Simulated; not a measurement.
**Worked example: the barrier**

An elementary step of C$_{2}$H$_{7}$AlS, singlet (C₂H₇AlS ([CH3][Al]([CH3])[SH]) → CH₃AlS ([CH3][Al][S]) + CH₄; bonds formed: C2–H4; bonds broken: Al1–C2, S3–H4). “Start” is the structure reached by relaxing down from the saddle towards the reactants; PBE0-D4/def2-TZVP structures. The saddle:

```xyz
11
angstrom
Al 0.0393 -0.4543 -0.7024
C 0.6710 1.3760 0.1718
S 0.9473 -0.1433 -2.5399
H 0.9710 0.9511 -1.1391
C -1.0242 -1.5123 0.5226
H 1.2598 2.2488 -0.1246
H 1.1711 0.9549 1.0510
H -0.3183 1.7554 0.4503
H -1.9246 -0.9729 0.8297
H -0.4599 -1.7539 1.4274
H -1.3326 -2.4494 0.0533
```

Basis: def2-TZVPP and def2-QZVPP; cores frozen in the correlated methods.

Energies in eV:

| quantity | saddle | start |
| --- | --- | --- |
| Hartree–Fock, triple zeta (X = 3) | -19572.65171 | -19575.21350 |
| Hartree–Fock, quadruple zeta (X = 4) | -19573.25152 | -19575.81543 |
| MP2 correlation, X = 3 | -17.43703 | -16.77726 |
| MP2 correlation, X = 4 | -18.67586 | -17.98608 |
| CCSD(T) correlation, X = 3 | -19.51465 | -18.96004 |

(1) Work out the barrier at the basis limit: extrapolate Hartree–Fock as E(X) = E∞ + A exp(−7.88 √X) and the MP2 correlation as E(X) = E∞ + B X^−2.97 (the exponents that Neese and Valeev fitted for def2-TZVPP and QZVPP), then add CCSD(T) − MP2 in triple zeta.

The T1 diagnostic stays at or below 0.016.

## Answers

(1) Each step is linear, so take the differences first (saddle − start): Hartree–Fock 2.56179 (X = 3) and 2.56391 (X = 4); MP2 correlation -0.65977 and -0.68978; CCSD(T) correlation -0.55461.
Two points give E∞ = E(4) + w [E(4) − E(3)], with w = 1/(exp(7.88 (2 − √3)) − 1) = 0.1377 for Hartree–Fock and w = 1/((4/3)^2.97 − 1) = 0.7407 for the correlation.
Hartree–Fock: 2.56391 + 0.1377 × 0.00212 = 2.5642 eV.
MP2 correlation: -0.68978 + 0.7407 × (-0.03001) = -0.7120 eV.
CCSD(T) − MP2: -0.55461 − (-0.65977) = 0.1052 eV.
Sum: 2.5642 + (-0.7120) + 0.1052 = 1.9574 eV, or 45.14 kcal/mol. Plain CCSD(T) in triple zeta gives 2.0072 eV, so the larger basis shifts the result by -0.0498 eV.

Labels in which every atom is bracketed show which atoms are joined, not bond orders.

For scale, one of the runs: CCSD(T)/def2-TZVPP, 244 basis functions, launched by `dft run in.yaml --threads 4 --pin off --events-out ev --progress --plain --max-ram 9574MiB`. The run took 2.3 min on 4 CPU threads of an Intel Xeon (shared host), with 4.5 GiB of host memory at its peak.
